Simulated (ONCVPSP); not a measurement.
## plutonium: ONCV pseudisation with LDA (Perdew-Zunger), scalar-relativistic reference atom.

| Quantity | Value |
| --- | --- |
| Element | plutonium |
| Generator | ONCVPSP 4.0.1 |
| Type | optimised norm-conserving Vanderbilt (ONCV) |
| Functional | LDA (Perdew-Zunger) |
| Relativity | scalar-relativistic |
| Frozen core | [Xe] 4f14 5d10 6s2 |
| Valence charge | 14 |
| Reference configuration | 5f6 6p6 7s2 |
| Partial waves | 7s: rc 3.45 bohr, ncon 3, nbas 6, qcut 1.7 1/bohr, 2 projectors, debl 2.7 Ha; 6p: rc 1.95 bohr, ncon 3, nbas 6, qcut 3.6 1/bohr, 1 projector; d scattering state at 0.38 Ha: rc 3.55 bohr, ncon 3, nbas 6, qcut 3.1 1/bohr, 3 projectors, debl 3.3 Ha; 5f: rc 1.25 bohr, ncon 4, nbas 8, qcut 8.5 1/bohr, 2 projectors, debl 3.7 Ha |
| Local potential | polynomial inside 1.00 bohr (lpopt 5, dvloc0 1 Ha) |
| Core correction | Teter function, fcfact 4.5, rcfact 1.65 |

In the d channel the program set the typed energies aside and used -0.055, 3.245, 6.545 Ha.

**Question.** Estimate the cutoffs (Ha) at which the residual kinetic energy of the hardest occupied pseudo-wave falls to 1 and 0.1 mHa per electron.

**Answer.** 156 Ha and 180 Ha.

**Question.** What does a ghost test show?

**Answer.** Ghosts flagged at negative energy: s at -381.4 eV, s at -26.6 eV, p at -171.9 eV, d at -199.0 eV, f at -120.4 eV; GHOST(+) flagged for s at 90.0 eV. A true bound ghost makes a file unfit for plane-wave use.

**Question.** Which valence shell sets the plane-wave cutoff?

**Answer.** 5f: 156 Ha for 1 mHa per electron, against 24 Ha for 6p.

Its largest configuration-test error is -73 meV (5f6 6p5 7s2). 1 of 4 tests not solved or not reliable.

Run time: the ONCVPSP run behind this needed 5.2 s of wall time on one thread (processor not recorded).
